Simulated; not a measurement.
C₆H₂₂Si₆⁻, a cluster cut from zinc blende SiC (hydrogen-capped). Total charge -1; doublet. Geometry PBE-D4/def2-SVP, that of the neutral singlet.

```xyz
34

Si    1.844    2.706   -0.739
Si   -2.001    0.959    0.892
Si    2.282    0.064   -2.462
Si   -1.575   -1.619   -0.789
Si    0.939   -0.104    0.398
Si   -2.903   -1.837    2.081
C     2.897    1.808   -2.036
C    -0.824    0.054   -0.292
C     1.660    1.605    0.794
C    -2.254   -0.092    2.449
C     2.081   -0.940   -0.866
C    -1.827   -2.677    0.763
H     0.481    2.998   -1.317
H     2.472    4.028   -0.372
H    -3.331    1.175    0.214
H    -1.454    2.319    1.253
H     0.952    0.162   -3.167
H     3.243   -0.619   -3.403
H    -2.906   -1.394   -1.462
H    -0.685   -2.331   -1.779
H     0.892   -0.936    1.660
H    -4.317   -1.736    1.568
H    -2.929   -2.664    3.343
H     2.956    2.421   -2.961
H     3.935    1.724   -1.644
H    -0.755    0.670   -1.219
H     1.031    2.123    1.550
H     2.664    1.466    1.252
H    -2.958    0.424    3.137
H    -1.283   -0.177    2.983
H     1.707   -1.956   -1.112
H     3.084   -1.070   -0.401
H    -2.286   -3.650    0.481
H    -0.832   -2.905    1.205
```

Single mean-field runs in def2-TZVP are fitted with def2-universal-jkfit. At PBE-D4/def2-TZVP, r2SCANh-D4/def2-TZVP, PBE0-D4/def2-TZVP the highest occupied level of the charge -1 doublet lies above zero (up to 2.54 eV). By energy differences it is unbound by 1.21 eV (vertical, against the charge 0 singlet, at r2SCANh-D4/def2-TZVP) and held by the finite basis.

Q: Estimate the α-spin orbital energies around the gap (eV) with PBE-D4/def2-TZVP, r2SCANh-D4/def2-TZVP, PBE0-D4/def2-TZVP.

A: 
```csv
orbital,PBE-D4/def2-TZVP,r2SCANh-D4/def2-TZVP,PBE0-D4/def2-TZVP
HOMO−5,-3.77,-4.52,-5.00
HOMO−4,-3.63,-4.34,-4.82
HOMO−3,-3.50,-4.23,-4.70
HOMO−2,-3.48,-4.15,-4.63
HOMO−1,-3.31,-3.99,-4.46
HOMO,2.47,2.54,2.34
LUMO,2.57,3.12,3.35
LUMO+1,2.68,3.20,3.37
LUMO+2,2.83,3.37,3.57
LUMO+3,3.15,3.74,3.93
LUMO+4,3.22,3.75,3.96
LUMO+5,3.31,3.94,4.07
β HOMO,-3.27,-3.95,-4.43
β LUMO,2.62,3.26,3.41
```

Wall-clock times with 34 atoms in the input: PBE-D4/def2-TZVP single point, 13 s; r2SCANh-D4/def2-TZVP single point, 15 s; PBE0-D4/def2-TZVP single point, 17 s. They ran on one NVIDIA H100 GPU, with 2 threads of AMD EPYC 7R13. Launch command: `dft run in.yaml --threads 2 --pin off --events-out ev --progress --plain --max-ram 32768MiB --backend cuda --devices 0, --max-vram 18GiB`. Each time covers all that its run computed. The hosts and some GPUs were shared with other jobs. The program was a development build.
